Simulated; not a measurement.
Ideal-gas functions of H$_{5}$OPSSi (`O[SiH](P)S`) at 500 K and 1 bar, from a frequency run at PBE0-D4/def2-TZVP.

Molar mass 112.17 g/mol, point group C1 (symmetry number 1), electronic degeneracy 1, moments of inertia 123.903, 218.303, 312.424 u Å². Harmonic wavenumbers (cm⁻¹, unscaled): 131, 133, 173, 216, 248, 315, 434, 518, 588, 672, 741, 786, 795, 878, 919, 1087, 2245, 2409, 2420, 2705, 3906.

Use S(trans) = R[1.5 ln M + 2.5 ln T − 1.1517]; rotational temperatures θ = 24.2544 K / I; S(rot) = R[ln(√π/σ · √(T³/θAθBθC)) + 1.5]; for each mode x = 1.438777 ν̃/T, S = R[x/(eˣ − 1) − ln(1 − e⁻ˣ)] and H = RT x/(eˣ − 1); 1 cm⁻¹ = 0.0119627 kJ/mol; R = 8.31446 J/(mol·K).

Problem. By hand: the entropy, in J/(mol·K).

Solution. Translation 178.5. Rotation: θ = 0.1958, 0.1111, 0.0776 K, giving 121.3. Vibration, mode by mode: 16.48, 16.35, 14.20, 12.40, 11.29, 9.41, 6.99, 5.72, 4.87, 4.02, 3.43, 3.10, 3.04, 2.52, 2.29, 1.56, 0.10, 0.06, 0.06, 0.03, 0.00, in all 117.9. Electronic 0.0. Sum 417.7 J/(mol·K).

Problem. By hand: H − E and G − E in kJ/mol, counted from the electronic energy.

Solution. Zero-point energy ½ × 22319 × 0.0119627 = 133.5; thermal vibration 31.1; translation, rotation and pV give 4 RT = 16.6. H − E = 181.2 kJ/mol, and G − E = 181.2 − 500 × 417.7/1000 = -27.7 kJ/mol.

Vibration gives 28 % of the entropy, 32.8 J/(mol·K) of it from the modes under 150 cm⁻¹: soft modes count most, and the harmonic formula is weakest for them. The sum counts one conformer and one mirror image; others add a mixing term.

Wall-clock times of runs on this molecule (9 atoms): PBE0-D4/def2-TZVP relaxation, 49 s; PBE0-D4/def2-TZVP vibrational analysis, 2.9 min. They ran on 2 threads of Arm Neoverse V1. The hosts were shared, so the times are rough. The program was a development build.
